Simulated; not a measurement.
Reactions of C2H7BSe (`BC(C)[SeH]`).

Calculated with an electronic-structure code (gas phase, PBE0-D4/def2-TZVP geometries, no zero-point term in ΔE). CCSD(T)/CBS is the MP2 limit (def2-TZVPP, def2-QZVPP) plus CCSD(T) − MP2 in def2-TZVPP, frozen cores. This one scheme is used for every species, atoms too. DFT in def2-TZVPP. B3LYP here is the variant with VWN-RPA as its local correlation; programs differ in this. No spin–orbit coupling; open shells (•) take unrestricted orbitals. Spin–orbit coupling would lower the free atoms: a little for B, C; clearly for Se. Elements past krypton have def2 core potentials. Bonds to Se, Te, Ti are less sure, by a few kJ/mol each and by 10 to 20 or more in all where they break to atoms, as the def2 sets lack core-valence functions. Scalar relativity is left out up to krypton. Each species was taken in one conformer, which may not be the lowest. Close contacts that the SMILES don't draw, and that count in the energies: S···Al 2.50 Å in `N[SiH2][AlH][SiH2]S`; Cl···B 2.13 Å in `BC(C)Cl`.

| reaction | CCSD(T)/CBS(def2) (eV) |
| --- | --- |
| `BC(C)[SeH]` + H₂Te → `CC([SeH])[TeH]` + BH₃ | 0.37 |
| `BC(C)[SeH]` + `N[SiH2][AlH][SiH2]S` → `N[SiH2][AlH][SeH]` + `BC(C)[SiH2]S` | -1.66 |
| `BC(C)[SeH]` → B• + 2 C• + 7 H• + Se• | 39.97 |
| `BC(C)[SeH]` + `C[SiH](F)P` → `BP[SiH](C)F` + `CC[SeH]` | ? |
| `BC(C)[SeH]` + H₂ → `CC[SeH]` + BH₃ | ? |
| `BC(C)[SeH]` + `[OH][Ti]([F])([Cl])[Cl]` → `[OH][Ti]([F])([Cl])[SeH]` + `BC(C)Cl` | 0.44 |
| `BC(C)[SeH]` + silanol → `BC(C)O[SiH3]` + H₂Se | ? |
| `BC(C)[SeH]` + `CB(C)O` → `CB(O)[SeH]` + `BC(C)C` | -0.56 |
| `BC(C)[SeH]` + `CC(=O)[SiH2]N` → `N[SiH2]C(=O)[SeH]` + `BC(C)C` | -0.23 |
| `BC(C)[SeH]` + `FC1N[SiH2]1` → `BN1[SiH2]C1F` + `CC[SeH]` | -1.38 |

Question: Fill in the missing values. (Best estimate.)

Answer: the program gave: `BC(C)[SeH]` + `C[SiH](F)P` → `BP[SiH](C)F` + `CC[SeH]`: -0.48 eV; `BC(C)[SeH]` + H₂ → `CC[SeH]` + BH₃: -0.14 eV; `BC(C)[SeH]` + silanol → `BC(C)O[SiH3]` + H₂Se: +0.52 eV.

Largest T1 diagnostic: 0.024, for `[OH][Ti]([F])([Cl])[Cl]`.

Wall-clock times of runs on species here (2 to 14 atoms): PBE0-D4/def2-TZVPP single point (24 runs), 0.05 to 8.5 s each on 2 to 4 threads; MP2/def2-QZVPP single point (20 runs), 4.3 to 57 s each on 2 to 4 threads, plus one NVIDIA H100 GPU for one of the runs; PBE0-D4/def2-TZVP relaxation (24 runs), 0.15 s to 2.5 min each on 2 to 4 threads, plus one NVIDIA H100 GPU for one of the runs; PBE0-D4/def2-TZVP vibrational analysis (18 runs), 0.15 s to 5.3 min each on 2 to 4 threads. They ran on various AMD EPYC, Arm Neoverse and Intel Xeon processors (where recorded). Some hosts and some GPUs were shared, so the times are rough. The program was a development build.
